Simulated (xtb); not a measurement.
xtb input:

```bash
xtb mol.xyz --gfnff --opt tight --chrg 0 --uhf 1
```
mol.xyz:
```
3

N     -0.00000000    -0.00000000    -1.26217169
C     -0.00000000    -0.00000000    -0.04055002
O      0.00000000     0.00000000     1.13481274
```

Question: Predict the final energy.

Answer: -0.69742 Eh (GFN-FF).
